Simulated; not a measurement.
Trial structure: C5H11Si (intended: SMILES [CH2][Si](C)(C)C=C), every atom displaced at random, sigma 0.10 A.

```xyz
17

C     -0.5836    -0.6763     1.9932
Si    -0.2997    -0.0339     0.1750
C     -1.1255    -1.6980    -0.9398
C     -1.2130     1.4437    -0.1279
C      1.5568     0.0635     0.0066
C      2.3473     0.9756    -0.7882
H     -1.2492    -0.6880     2.3481
H      0.3978    -0.7495     2.9348
H     -0.1415    -2.4250    -1.1840
H     -1.2882    -1.2860    -1.6836
H     -1.6456    -2.1097    -0.2526
H     -2.2823     1.1419    -0.1463
H     -0.7773     2.2024     0.3309
H     -1.0199     1.6718    -1.4466
H      2.1013    -0.9510     0.2105
H      3.4336     1.2214    -0.6068
H      1.7891     1.8971    -0.8232
```
Charge 0, spin multiplicity 2.

Calculation: PBE0/def2-TZVP, unrestricted.

After 50 energy evaluations the energy has fallen by 974.6 kJ/mol and the intended bonds are there. Against the start: Newly counted as bonds: C1–H8 (1.36 → 1.09 Å), C4–H14 (1.35 → 1.09 Å). The end point (C1): minimum.

Final geometry:
Bonds (Å): C1–Si2 1.851, C1–H7 1.087, C1–H8 1.087, Si2–C3 1.875, Si2–C4 1.875, Si2–C5 1.874, C3–H9 1.093, C3–H10 1.093, C3–H11 1.093, C4–H12 1.093, C4–H13 1.093, C4–H14 1.093, C5–C6 1.331, C5–H15 1.091, C6–H16 1.087, C6–H17 1.087; angles (°): Si2–C1–H7 123.4, Si2–C1–H8 122.4, H7–C1–H8 114.1, C1–Si2–C3 108.9, C1–Si2–C4 110.0, C1–Si2–C5 108.7, C3–Si2–C4 110.8, C3–Si2–C5 109.2, C4–Si2–C5 109.3, Si2–C3–H9 111.0, Si2–C3–H10 111.0, Si2–C3–H11 111.0, H9–C3–H10 107.8, H9–C3–H11 107.8, H10–C3–H11 108.1, Si2–C4–H12 110.3, Si2–C4–H13 111.5, Si2–C4–H14 111.2, H12–C4–H13 107.7, H12–C4–H14 107.9, H13–C4–H14 108.1, Si2–C5–C6 125.0, Si2–C5–H15 117.7, C6–C5–H15 117.3, C5–C6–H16 122.3, C5–C6–H17 121.9, H16–C6–H17 115.8.

At the end point <S²> = 0.75. Bonds are judged by distance (1.2 times the sum of covalent radii, 1.32 for bridging hydrogen, 1.5 where pieces are held stiffly; atoms across a flat four-ring of two O, N, S or halogen bridges, and doubly bridged s-block atoms, are not joined).
